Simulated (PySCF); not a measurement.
**Computed properties of Al(H)2(Cl)(NH3) (AlClH5N), SMILES N.[AlH2][Cl] (of its parts, which are bonded in the computed structure), neutral, multiplicity 1**

Al(H)2(Cl)(NH3) (AlClH5N), SMILES N.[AlH2][Cl] (of its parts, which are bonded in the computed structure), neutral, multiplicity 1. The structure is a stationary point at ωB97X-D3(BJ)/def2-TZVP. The values are those of a single conformer. All values are computed for the isolated molecule unless a solvent is named; none is compared with measurement here.

**Structure.** The optimised structure has Cs symmetry. All 18 harmonic modes at ωB97X-D3(BJ)/def2-TZVP (PySCF) are real, so it is a minimum.

**Vibrations.** The strongest infrared lines (harmonic, unscaled, degenerate partners summed) lie at 795 cm⁻¹ (356 km/mol, H 90 %, Al 8 %), 1916 cm⁻¹ (339 km/mol, H 95 %), 748 cm⁻¹ (272 km/mol, H 90 %). The softest mode is at 94 cm⁻¹ and the zero-point energy is 34.4 kcal/mol.

**Electronic structure.** PBE0/def2-TZVPD (PySCF) places the frontier levels at -7.58 and -0.80 eV, a gap of 6.78 eV, and gives a dipole moment of 5.83 D and a mean polarisability of 55.7 bohr³.

**Excitations.** TDDFT-ωB97X/def2-SVPD (PySCF) has S1 at 6.83 eV (182 nm, f = 0.020, weak); the most intense of the 10 singlets computed lies at 9.05 eV (f = 0.39). T1 (TDA) is at 6.61 eV. No vertical singlet excitation falls in the visible range (under 3.1 eV).

**NMR.** GIAO shifts at PBE0/pcSseg-1 (PySCF) (non-relativistic, atoms alike by connectivity averaged): ¹H from 2.1 to 4.5 ppm against TMS. Without spin–orbit terms, shifts of atoms bonded to Cl or Br come out too high.
